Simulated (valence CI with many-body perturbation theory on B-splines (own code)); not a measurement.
Hs102+ in brief

Calculated by configuration interaction combined with many-body perturbation theory (CI+MBPT): four valence electrons over a frozen Dirac-Fock core [He], radial functions for each j: 9 s, 9 p, 8 d, 6 f, 3 g, 1 h, with the one-electron correlation potential Σ1 (screened to all orders), the two-electron term Σ2, the three-electron term Σ3, Breit, model QED; selected single and double excitations, second order for the rest, scaled by the run's own slope (own B-spline code, finite nucleus).

The last digits are not significant, and no measured levels were compared; by estimate large intervals hold to a few tenths of a per cent, small ones and those within an open d or f shell to about a per cent.

Levels are named by their leading jj configuration (3d3/2^4 stands for four electrons in 3d with j = 3/2), which in mixed levels can hold well under half, so a name can repeat and another be missing.

Rates and lifetimes use the calculated energies. Strong lines usually hold to 10 to 20 %, long lifetimes can be off by a factor of two.

(1) What is the ground level?

(2) What is the ionisation energy?

(3) How well does LS coupling describe the low levels?

(4) Where does the other parity begin?

(5) What are the static dipole polarisabilities of the lowest levels?

(6) Among levels below 31626 eV, which E1 lines absorb most strongly from the ground level?

Results:

(1) (2s^2 2p1/2^2) J=0, composition 67 % 2s²2p² ³P + 33 % 2s²2p² ¹S.

(2) 47311 eV; NIST lists 47300 ± 500 eV (theoretical).

(3) Among the lowest 20 levels the leading LS term, summed over configurations, holds 69 % on average. For single configurations the figures are 68 % in LS and 100 % in jj coupling. Terms mix most in the J = 1 level at 9866 eV, where the leading one holds 33 %.

(4) At (2s 2p1/2^2 2p3/2) J=2, 9710 eV.

(5) (2s^2 2p1/2^2) J=0 5.90e-06 bohr³, of which the core gives 2.84e-08.

(6) to (2s^2 2p1/2 3d3/2) J=1 at 0.04077 nm, f = 0.803; to (2s 2p1/2^2 2p3/2) J=1 at 0.1257 nm, f = 0.563; to (2s 2p1/2^2 3p1/2) J=1 at 0.04417 nm, f = 0.279.

Time and hardware: the calculation behind this took 18 s of wall time on one thread of Arm Neoverse V1. The host was shared with other jobs, which can slow a run.
